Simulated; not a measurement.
CuC2N2, that is [Cu(CN)2]- with one electron fewer: single points at one geometry.

```yaml
crystal:
  periodic: [false, false, false]
  atoms:
    - {symbol: Cu, position_ang: [0.002547, 0.002032, -0.000012]}
    - {symbol: C, position_ang: [0.002568, 0.010510, 1.870374]}
    - {symbol: N, position_ang: [-0.002171, 0.014347, 3.037709]}
    - {symbol: C, position_ang: [-0.000352, -0.008889, -1.870379]}
    - {symbol: N, position_ang: [-0.002582, -0.018021, -3.037691]}
basis:
  gaussian: {orbitals: def2-TZVPD, initial_orbitals: start.molden}
magnetization: {spin_polarized: true, initial_magnetization: 1}
hamiltonian: {xc: pbe0, dispersion: d4}
scf: {omitted_lower_state_checks: [starts]}
output: {orbitals: {seedname: orbitals}}
```

The file start.molden holds the orbitals of an earlier run on this structure, at another level or in another basis.

```sh
$ dft run in.yaml --threads 4 --pin off --events-out ev --progress --plain --max-ram 3916MiB
```

Shortened log:

```
Functional definition: PBE0
1254 factors; their error is unknown
mean field evaluation 1: about -49678.1227 eV, gradient 1.0e2 eV
mean field evaluation 2: about -49681.2839 eV, gradient 3.3e0 eV
mean field evaluation 4: about -49681.4711 eV, gradient 3.4e-2 eV
mean field evaluation 8: about -49681.5987 eV, gradient 2.5e-5 eV
mean field -49681.59868312 eV, -1825.7650762077 hartree, gradient 2.6e-5 eV, S^2 0.753607; 0 other end points of the search recorded, 0 dependent functions left out
reference -49681.59872729 eV, -1825.7650778309 hartree; 28, 27 occupied and 168, 169 virtual orbitals, 1254 factors
Total energy: -49681.68615509 eV, -1825.7682907430 hartree
Checks for a lower state left out: starts
```

Hardware: 4 threads of Arm Neoverse V2 on a shared host. Wall time 11 s, peak host memory 0.86 GiB.

As the first input, with `hamiltonian: {xc: pbe, dispersion: d4}` (abridged; 7 s):

```
Functional definition: PBE
mean field evaluation 16: about -49682.0411 eV, gradient 4.7e-6 eV
mean field -49682.04111527 eV, -1825.7813352892 hartree, gradient 2.3e-6 eV, S^2 0.750817
Total energy: -49682.14464249 eV, -1825.7851398443 hartree
Checks for a lower state left out: starts
```

Geometry: r2SCAN-D4/def2-SVPD.
